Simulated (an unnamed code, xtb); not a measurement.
**C4H4F2OSe: which of two isomers lies lower**

Structure X is `FC1=C[Se]CO[C@@H]1F`, a singlet and structure Y is `C[Se]C(F)(F)C=C=O`, a singlet. Both are isolated molecules in the gas phase, relaxed with PBE0-D3(BJ)/def2-SVP, each in the lowest conformer that the search found.

Question: Estimate which is lower in electronic energy at CCSD(T)/def2-SVP + ΔMP2/def2-TZVPP, and by roughly how much.

Answer: Too close to call at this level: CCSD(T)/def2-SVP + ΔMP2/def2-TZVPP gives E(Y) − E(X) = +1.61 kJ/mol.

How the difference moves with the method:

```csv
level,geometry,E(Y) − E(X) (kJ/mol),departure from the last row (kJ/mol),"job, with rough time for the two"
GFN2-xTB,GFN2-xTB,+46.03,+44.42,optimisation
HF/STO-3G,GFN2-xTB,+125.66,+124.05,"single point, 0.58 s"
r2SCAN-D4/def2-SVP,GFN2-xTB,−6.90,−8.51,"single point, 4.5 s"
PBE0-D3(BJ)/def2-SVP,PBE0-D3(BJ)/def2-SVP,+4.04,+2.43,"optimisation, 58 s"
HF/def2-SVP,PBE0-D3(BJ)/def2-SVP,−6.90,−8.51,part of the CCSD(T) run
MP2/def2-SVP,PBE0-D3(BJ)/def2-SVP,−24.30,−25.91,part of the CCSD(T) run
CCSD(T)/def2-SVP,PBE0-D3(BJ)/def2-SVP,−12.98,−14.59,single point
CCSD(T)/def2-SVP + ΔMP2/def2-TZVPP,PBE0-D3(BJ)/def2-SVP,+1.61,,"single point, 2.2 min"
```

As drawn, Y has 1 C=O in place of 2 C–O. Structure X has a 6-membered ring, Y no ring.

The largest departure from CCSD(T)/def2-SVP + ΔMP2/def2-TZVPP is that of HF/STO-3G, 124.05 kJ/mol. The last row adds to CCSD(T) the change of the MP2 difference between the two basis sets, here +14.59 kJ/mol, a large step that makes the value less sure.

With thermal terms from frequencies at re-optimised GFN2-xTB minima (ideal gas, soft modes damped towards free rotors, one conformer each, 298.15 K, 1 atm): the zero-point term adds −10.56 kJ/mol; ΔH is −3.20 and ΔG −16.33 kJ/mol.

The correlated steps freeze 16 core orbitals; the filled d shell of Se is correlated, in a basis made for valence electrons. Mirror images aren't counted in ΔG. Run with the unnamed code, xtb 6.7.1; the last row on 4 threads of Arm Neoverse V1 on a shared host.

Wall time of the runs with 12 atoms in the input: unnamed code (10 runs), 0.28 to 55 s each. They ran on 4 threads of Arm Neoverse V1. Each time covers all that its run computed. The machines were shared, and the unnamed code was a development build.
